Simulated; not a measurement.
The numbers below are computed, except where a source is named.
All-electron atom: neutral fermium in [Rn] 5f12 7s1.5 7p0.5 (fractional occupations, a model configuration).

Code: a radial shooting solver on a logarithmic mesh with Libxc functionals. Model: Dirac Kohn-Sham, SOGGA, spin-unpolarised, spherical densities, finite nucleus; open shells fill j = l - 1/2 first; Fermi nuclear charge, rms radius 5.89 fm (estimated from 0.836 A^(1/3) + 0.57 fm).

Energy parts (hartree):
total: -34872.2245
kinetic: 44873.7308
electron-nucleus: -92051.8666
Hartree: 12857.7873
exchange-correlation: -551.8760

Orbitals (lengths in bohr, moments of r in powers of bohr; r(max) is where P^2 peaks):
orbital  occ.  eigenvalue (hartree)    r(max)   <1/r>
1s1/2       2             -5221.823  0.006925   143.4
2s1/2       2             -1007.587   0.04255   37.01
2p1/2       2             -976.0841   0.02952   37.09
2p3/2       4             -761.3502   0.03955   25.12
3s1/2       2             -260.8744    0.1207   13.32
3p1/2       2             -246.0949    0.1110   13.25
3p3/2       4             -195.5497    0.1308   10.07
3d3/2       4             -172.2079   0.09983   9.977
3d5/2       6             -162.4919    0.1049   9.396
4s1/2       2             -69.50454    0.2677   5.716
4p1/2       2             -62.59723    0.2627   5.613
4p3/2       4             -48.87334    0.2999   4.523
4d3/2       4             -37.94257    0.2865   4.351
4d5/2       6             -35.50544    0.2968   4.146
4f5/2       6             -21.09576    0.2475   3.908
4f7/2       8             -20.41885    0.2519   3.831
5s1/2       2             -15.93931    0.5443   2.597
5p1/2       2             -13.07696    0.5550   2.487
5p3/2       4              -9.51775    0.6292   2.067
5d3/2       4              -5.32287    0.6659   1.847
5d5/2       6              -4.79690    0.6892   1.764
6s1/2       2              -2.20767     1.143   1.074
6p1/2       2              -1.35938     1.238  0.9501
6p3/2       4              -0.82204     1.462  0.7622
5f5/2       6              -0.23894    0.8183   1.227
5f7/2       6              -0.16717    0.8362   1.182
7s1/2     1.5              -0.16138     3.178  0.3290
7p1/2     0.5              -0.05669     4.248  0.2355
7p3/2       0              -0.03381     5.177  0.1890

The highest occupied level is 7p1/2 at -1.543 eV. The density falls to 0.001 e/bohr^3 at r = 5.08 bohr. Summed over all electrons, <r^2> = 94.98 bohr^2, which gives a Langevin (diamagnetic) susceptibility term of -75.2 x 10^-6 cm^3/mol. The electron density at the nucleus is 1.216e+07 e/bohr^3.

The calculation behind this needed 0.3 s of wall time on one thread (processor not recorded).
